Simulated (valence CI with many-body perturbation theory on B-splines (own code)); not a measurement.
Ds7+ in brief

Level of theory: valence CI with perturbative core correlation (CI+MBPT): three valence electrons over a frozen Dirac-Fock core [Rn] 5f14, radial functions for each j: 7 s, 7 p, 8 d, 6 f, 4 g, 1 h, with the one-electron correlation potential Σ1 (screened to all orders), the two-electron term Σ2, the three-electron term Σ3, Breit, model QED; selected single and double excitations, second order for the rest, scaled by the run's own slope (own B-spline code, finite nucleus).

No measured levels were compared; by estimate terms of the open shell hold to 2 to 4 % of their energy, and close levels can change places; different configurations can be misplaced against each other by 1,000 to 8,000 cm⁻¹. Only levels of the ground parity were solved; by the run's estimate the other parity begins above the list, which can be wrong where configurations are misplaced. The start configuration was taken from a lighter ion of the sequence.

Levels are named by their leading jj configuration (3d3/2^4 stands for four electrons in 3d with j = 3/2), which in mixed levels can hold well under half, so a name can repeat and another be missing.

Rates and lifetimes use the calculated energies. Strong lines usually hold to 10 to 20 %, long lifetimes can be off by a factor of two.

Question: What is the ground level?

Answer: (6d3/2^3) J=3/2, composition 56 % 6d3 4F + 32 % 6d3 2D + 8 % 6d3 2P, g = 0.652.

Question: Name the longest-lived excited levels whose lifetime is computed, and their main decay.

Answer: (6d3/2^2 6d5/2) J=9/2 at 32517 cm⁻¹ lives 26.5 s, mostly by M1 to (6d3/2^2 6d5/2) J=7/2.

Question: How well does LS coupling describe the low levels?

Answer: Among the lowest 20 levels the leading LS term, summed over configurations, holds 60 % on average. For single configurations the figures are 59 % in LS and 88 % in jj coupling. Terms mix most in the J = 3/2 level at 28109 cm⁻¹, where the leading one holds 38 %.

Question: What is the ionisation energy?

Answer: 98.281 eV.

The run behind this took 88 s of wall time on one thread of Arm Neoverse V1. The host was shared, so the time is rough.
